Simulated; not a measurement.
Species: Pa16+. Configuration: [Xe] 4f14 5d5 6s2 (not the ground configuration). Method: Dirac Kohn-Sham, PBE, spin-unpolarised, spherical densities, point nucleus; open shells fill j = l - 1/2 first; computed with a radial shooting solver on a logarithmic mesh with Libxc functionals.

Spin-orbit splittings of the eigenvalues, e(l+1/2) - e(l-1/2), with zeta = 2 splitting/(2l+1) and mean radii in bohr:

| shell | occ. | splitting (eV) | zeta (eV) | <r> j=l-1/2 | <r> j=l+1/2 |
|---|---|---|---|---|---|
| 2p | 6 | 3628 | 2419 | 0.04660 | 0.05669 |
| 3p | 6 | 834.1 | 556.1 | 0.1406 | 0.1587 |
| 3d | 10 | 170.2 | 68.07 | 0.1369 | 0.1423 |
| 4p | 6 | 217.1 | 144.8 | 0.3236 | 0.3595 |
| 4d | 10 | 40.18 | 16.07 | 0.3564 | 0.3672 |
| 4f | 14 | 10.45 | 2.985 | 0.3564 | 0.3616 |
| 5p | 6 | 55.26 | 36.84 | 0.6889 | 0.7553 |
| 5d | 5 | 9.207 | 3.683 | 0.8169 | 0.8364 |

Timing: the calculation behind this took 0.15 s (wall time) on one thread (processor not recorded).
